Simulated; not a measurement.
Consider the atomization: `[OH][GeH2][C]1=CN1` → 2 C• + Ge• + 5 H• + N• + O•.

Computed with an electronic-structure code on PBE0-D4/def2-TZVP structures; ΔE is electronic, products minus reactants. CBS: MP2 limit from def2 TZ/QZ plus the TZ coupled-cluster correction, frozen cores. This one scheme is used for every species, atoms too. Functionals use def2-TZVPP. B3LYP here is the variant with VWN-RPA as its local correlation; programs differ in this. Open shells (•) are unrestricted, without spin–orbit coupling. Spin–orbit coupling would lower the free atoms: a little for C, O; clearly for Ge. Bonds to Ge are less sure, by a few kJ/mol each and by 10 to 20 or more in all where they break to atoms, as the def2 sets lack core-valence functions. Scalar relativity is left out up to krypton. One conformer a species, not always the lowest.

| level | ΔE (kJ/mol) | difference from CCSD(T)/CBS |
| --- | --- | --- |
| PBE-D4 | 3651.3 | 110.6 |
| r2SCAN-D4 | 3534.8 | -5.9 |
| PBE0-D4 | 3538.4 | -2.3 |
| B3LYP-D4 | 3520.9 | -19.8 |
| ωB97X-V | 3548.3 | 7.6 |
| ωB97M-V | 3533.8 | -6.9 |
| B2PLYP | 3492.0 | -48.7 |
| PBE | 3632.2 | 91.5 |
| r2SCAN | 3530.1 | -10.6 |
| PBE0 | 3522.2 | -18.5 |
| B3LYP | 3490.2 | -50.5 |
| HF/def2-TZVPP | 2297.0 | -1243.7 |
| MP2/def2-TZVPP | 3521.4 | -19.3 |
| SCS-MP2/def2-TZVPP | 3497.4 | -43.3 |
| CCSD/def2-TZVPP | 3355.5 | -185.2 |
| CCSD(T)/def2-TZVPP | 3435.6 | -105.1 |
| HF/def2-QZVPP | 2302.2 | -1238.5 |
| MP2/def2-QZVPP | 3583.5 | 42.8 |
| SCS-MP2/def2-QZVPP | 3570.1 | 29.4 |
| HF/CBS(def2) | 2303.0 | -1237.7 |
| MP2/CBS(def2) | 3626.4 | 85.7 |
| CCSD/CBS(def2) | 3460.5 | -80.2 |
| CCSD(T)/CBS | 3540.7 | 0 |

Largest T1 diagnostic among the species: 0.012.

In def2-TZVPP, CCSD(T) changes the Hartree–Fock value by +1138.6 kJ/mol (the triples alone add +80.1 kJ/mol) and MP2 changes it by +1224.4 kJ/mol; breaking electron pairs costs correlation energy, which Hartree–Fock lacks. From PBE to PBE0 (25 % exact exchange), in def2-TZVPP and without D4, ΔE moves by −110.0 kJ/mol: exact exchange takes away binding that semilocal exchange gives to molecules.

For atomizations the MP2-based limit and the directly extrapolated one differ by several kJ/mol either way, and by 10 to 25 for some Ge, Se and Sn compounds, so smaller differences from it don't rank the levels.

Wall-clock times of runs on species here (10 atoms): PBE-D4/def2-TZVPP single point, 2.5 s; B3LYP-D4/def2-TZVPP single point, 4.7 s; r2SCAN-D4/def2-TZVPP single point, 5 s; wB97M-V/def2-TZVPP single point, 12 s; MP2/def2-QZVPP single point, 28 s; CCSD(T)/def2-TZVPP single point, 3.6 min. They ran on 4 threads of Arm Neoverse V1. The hosts were shared with other jobs. The program was a development build.
